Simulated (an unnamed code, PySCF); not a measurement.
C2H6BF3Si, singlet, geometry from GFN2-xTB. Base run: PySCF with CASSCF(4,5)/STO-3G.

Here is a job for PySCF.
```python
from pyscf import gto, scf, mcscf
import numpy

mol = gto.M(
    atom='''
Si    0.602228   -0.175541    0.060585
F     1.242048   -0.011427    1.521124
F     0.961560   -1.703220   -0.262306
F     1.687137    0.586503   -0.839130
B    -1.254089    0.363691   -0.138686
C    -2.406654   -0.665538    0.149447
C    -1.607046    1.831046   -0.576982
H    -2.242451   -1.239858    1.060434
H    -2.415496   -1.407553   -0.651938
H    -3.402907   -0.232076    0.193958
H    -2.638548    1.975006   -0.890100
H    -1.442924    2.489320    0.279498
H    -0.952924    2.214532   -1.358593
''',
    basis='sto-3g',
    charge=0,
    spin=0,
    verbose=4,
)

mf = scf.RHF(mol)
mf.kernel()
mc = mcscf.CASSCF(mf, 5, 4)
mc.fix_spin_(ss=0.0)
mc.kernel()
occ = numpy.linalg.eigvalsh(mc.fcisolver.make_rdm1(mc.ci, mc.ncas, mc.nelecas))[::-1]
ss = mc.fcisolver.spin_square(mc.ci, mc.ncas, mc.nelecas)[0]
print('natural occupations', occ.round(4), ' <S^2>', round(ss, 4))
```

Programs used: unnamed code, PySCF; a row that names a program was run with it.

Variants of this job, named by their change:

```tsv
change	ΔE vs base (mEh)	natural occupations	<S^2> of the state
base	0.000	1.98 1.98 0.02 0.01 0.01	0.00
active space = 8 electrons, 8 orbitals	…	…	0.00
conv_tol = 1e-5	0.173	1.98 1.98 0.02 0.01 0.01	0.00
orbitals = fixed (CASCI); correction = SC-NEVPT2	…	…	0.00
active space = 6 electrons, 7 orbitals	…	…	0.00
active space = 4 electrons, 3 orbitals	17.267	2.00 1.98 0.02	0.00
active space = 2 electrons, 2 orbitals	17.587	1.98 0.02	0.00
fix_spin_ = off	0.000	1.98 1.98 0.02 0.01 0.01	0.00
solver = newton	0.000	1.98 1.98 0.02 0.01 0.01	0.00
start = MP2 natural orbitals	-2.865	1.98 1.98 0.02 0.02 0.00	0.00
code = unnamed	-3.209	-	-
```

Q: Fill in the missing entries.

A: 
- active space = 8 electrons, 8 orbitals, ΔE vs base (mEh): -25.063
- active space = 8 electrons, 8 orbitals, natural occupations: 2.00 1.98 1.98 1.97 0.03 0.02 0.02 0.00
- orbitals = fixed (CASCI); correction = SC-NEVPT2, ΔE vs base (mEh): -185.0
- orbitals = fixed (CASCI); correction = SC-NEVPT2, natural occupations: 2.00 1.99 0.00 0.00 0.00
- active space = 6 electrons, 7 orbitals, ΔE vs base (mEh): -19.015
- active space = 6 electrons, 7 orbitals, natural occupations: 1.98 1.98 1.98 0.03 0.02 0.02 0.00

Active orbitals are taken around the Fermi level unless the row says otherwise; CASSCF can end in different local minima, and two programs can end on different orbitals. State-averaged rows give the lowest state.
